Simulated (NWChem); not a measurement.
|  | SMILES | formula | geometry optimised at |
|---|---|---|---|
| A | [OH][Mo](=[S])(=[S])[SH] | MoH2S3O | PBE0/def2-SVP |
| B | O[Si@H](F)Cl | SiH2OClF | PBE0/def2-SVP |
| C | OC[SiH](O)O | CH6O3Si | PBE0/def2-SVP |
| D | [F][Zr]([Cl])([Cl])[Cl] | ZrCl3F | PBE0/def2-SVP |

### Question
Rank by dipole moment, lowest first, as NWChem gives it at PBE/def2-SVP; def2 core potentials past Kr. Flexible species stand in one conformer each, which need not be the lowest.

### Answer
D (0.06 D), B (1.22 D), C (1.73 D), A (2.28 D)
